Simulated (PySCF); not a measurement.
Compound: C2H7GeN.
SMILES: `C=[CH][GeH2][NH2]`

Jobs on this species (11 atoms, 58 electrons) with PySCF (density fitting). Hardware of each: an AMD EPYC 7R13 with one thread, on a shared host. Times come from a shared host and carry two figures at best. Peak memory is the resident size of the whole Python process, interpreter and libraries included.

**Question.** Rank these jobs by wall time, shortest first.
A. wB97X-D/cc-pVTZ, start guess vsap; spin–spin couplings from 10 perturbed nuclei, spin–dipole term for 1 of them; 231 basis functions
B. PBE0/6-31G; 6 singlets by full TDDFT, 2 Tamm–Dancoff triplets, polarisability; 68 basis functions
C. PBE0/pcSseg-1; shieldings, charges and field gradients; 127 basis functions

**Answer.** B (3.6 s), C (8.6 s), A (31 s).

All jobs:

```tsv
level and settings	work	basis functions	SCF cycles	wall time	peak memory
PBE0/6-31G	6 singlets by full TDDFT, 2 Tamm–Dancoff triplets, polarisability	68	11	3.6 s	0.40 GiB
wB97X/pcSseg-1, fitting basis def2-qzvpp-jkfit, energy threshold 1e-06 Eh	shieldings	127	7	8.1 s	0.62 GiB
PBE0/pcSseg-1	shieldings, charges and field gradients	127	12	8.6 s	0.60 GiB
PBE0/def2-SVPD	6 singlets by full TDDFT, 2 Tamm–Dancoff triplets, polarisability	154	11	9.5 s	0.68 GiB
wB97X-D/cc-pVTZ, start guess vsap	spin–spin couplings from 10 perturbed nuclei, spin–dipole term for 1 of them	231	12	31 s	0.94 GiB
```

**Question.** What do all jobs in the table cost together?

**Answer.** About 61 s; the longest takes about 51 % of that, and about 8.6 times as long as the shortest.

The pairwise dispersion term of wB97X-D wasn't added to the energies; at a given geometry it leaves orbitals and properties as they are.
